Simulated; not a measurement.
Reactions of `Cl[SiH2]S[Si](Cl)(Cl)Cl`.

Program: an electronic-structure code. Geometries: PBE0-D4/def2-TZVP. ΔE: electronic, gas phase. CCSD(T)/CBS is the MP2 limit (def2-TZVPP, def2-QZVPP) plus CCSD(T) − MP2 in def2-TZVPP, frozen cores. This one scheme is used for every species. For Br, Ge outer-core shells are correlated without core-valence functions, which leaves a few kJ/mol of doubt a bond. Scalar relativity is left out up to krypton. One conformer a species, not always the lowest.

```
                                                                                  reaction  MP2/CBS(def2) (kcal/mol)
                        `Cl[SiH2]S[Si](Cl)(Cl)Cl` + HBr → `Cl[Si](Cl)(Cl)Br` + `S[SiH2]Cl`                      -4.9
    `Cl[SiH2]S[Si](Cl)(Cl)Cl` + dichlorosilane → `Cl[SiH2][SiH](Cl)Cl` + `S[Si](Cl)(Cl)Cl`                      19.8
                            `Cl[SiH2]S[Si](Cl)(Cl)Cl` + H₂ → trichlorosilane + `S[SiH2]Cl`                      14.1
`Cl[SiH2]S[Si](Cl)(Cl)Cl` + `[SH][GeH2][Cl]` → `Cl[SiH2][S][GeH2][Cl]` + `S[Si](Cl)(Cl)Cl`                      -0.6
         `Cl[SiH2]S[Si](Cl)(Cl)Cl` + `S[SiH2]Cl` → `Cl[SiH2]S[SiH2]Cl` + `S[Si](Cl)(Cl)Cl`                      -0.1
                 `Cl[SiH2]S[Si](Cl)(Cl)Cl` + `N=C=O` → `O=C=N[SiH2]Cl` + `S[Si](Cl)(Cl)Cl`                      -5.9
```

Give the CCSD(T)/CBS values in the same order. (Estimate.)

The program gave: -5.4, 17.0, 10.3, -0.8, -0.3, -6.7 kcal/mol.

Largest T1 diagnostic: 0.018, for `N=C=O`.

Wall times of runs on species here (2 to 9 atoms): PBE0-D4/def2-TZVPP single point (14 runs), 0.05 to 15 s each on 2 to 4 threads, plus one NVIDIA H100 GPU for 2 of the runs; PBE0-D4/def2-TZVP vibrational analysis (11 runs), 0.15 s to 3 min each on 2 to 4 threads. They ran on various AMD EPYC, Arm Neoverse and Intel Xeon processors (where recorded). Some hosts and some GPUs were shared with other jobs. The program was a development build.
